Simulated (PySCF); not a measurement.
Magnetic shielding above rings: a mixed set.

NICS is the negative of the GIAO shielding at a point without a nucleus: at the ring centre (0) and 1 Å above and below it (1); zz is the component along the ring normal. Level: GIAO PBE0/pcSseg-1 (PySCF, non-relativistic, gas phase) on the GFN2-xTB geometries, one conformer each. Atom numbers follow the mapped SMILES.

Question: Order these rings by mean NICS(1)zz, lowest (most negative) first (ppm).
A. ring C3–C4–C5–C6–C7 in `[OH:1][CH2:2][CH:3]1[CH2:4][CH2:5][CH2:6][CH2:7]1`
B. ring C2–O3–C4–P5–C6 in `[CH3:1][c:2]1[o:3][cH:4][p:5][c:6]1[F:7]`
C. ring N5–N6–C7–C8–C9 in `[CH3:1][CH2:2][C@H:3]([CH3:4])[n:5]1[n:6][cH:7][cH:8][c:9]1[CH3:10]`
D. ring C3–C4–C5–C6–Si10 in `[CH3:1][CH2:2][C@@H:3]1[CH2:4][CH2:5][C@:6]([F:7])([C:8]#[N:9])[SiH2:10]1`
E. ring N3–N4–C5–C7–C8 in `[CH3:1][CH2:2][n:3]1[n:4][c:5]([F:6])[cH:7][c:8]1[F:9]`
F. ring C4–C5–C6–C7–C9–C10 in `[CH3:1][P@@H:2](=[O:3])[c:4]1[cH:5][cH:6][c:7]([F:8])[cH:9][cH:10]1`
G. ring N5–C6–C7–N9–N10 in `[CH3:1][C:2]([CH3:3])([CH3:4])[n:5]1[cH:6][c:7]([Cl:8])[n:9][n:10]1`

Answer: G (-30.3), C (-29.0), F (-27.8), E (-24.7), B (-23.0), A (-3.7), D (-0.6).

```
                        SMILES                                                     ring  NICS(0)  NICS(1)  NICS(1)zz  HOMA  rms pucker (Å)  ring atoms with four or more neighbours
           CC(C)(C)n1cc(Cl)nn1      5-membered ring with 3 N; formal bonds all aromatic    -12.7    -12.6      -30.3  0.96            0.00                                        0
            CC[C@H](C)n1nccc1C      5-membered ring with 2 N; formal bonds all aromatic    -12.3    -11.3      -29.0  0.96            0.00                                        0
        C[P@@H](=O)c1ccc(F)cc1         6-membered carbocycle; formal bonds all aromatic    -10.0    -11.4      -27.8  1.00            0.00                                        0
                 CCn1nc(F)cc1F      5-membered ring with 2 N; formal bonds all aromatic    -16.3    -10.4      -24.7  0.95            0.00                                        0
                     Cc1ocpc1F  5-membered ring with O and P; formal bonds all aromatic    -12.2    -10.3      -23.0  0.49            0.00                                        0
                     OCC1CCCC1           5-membered carbocycle; formal bonds all single     -5.2     -3.9       -3.7     –            0.18                                        5
CC[C@@H]1CC[C@](F)(C#N)[SiH2]1         5-membered ring with Si; formal bonds all single     -4.5     -3.7       -0.6     –            0.20                                        5
```

NICS(0) gives another order. The isotropic NICS(1) gives another order. Over the 5 rings with a HOMA value its correlation coefficient with NICS(1)zz is -0.74. HOMA uses Krygowski's 1993 parameters; it is left out where a ring has a four-coordinate atom, a triple bond, no multiple bond or a kind of bond without parameters. NICS(1) and NICS(1)zz are means over the two faces.

Run times: 7 timed runs behind this (PBE0/pcSseg-1 NMR shielding; inputs of 11 to 24 atoms) needed 22 s to 2.9 min of wall time each (median 53 s), on one thread of various AMD EPYC, Arm Neoverse and Intel Xeon processors (where recorded). Some hosts were shared, so the times are rough.
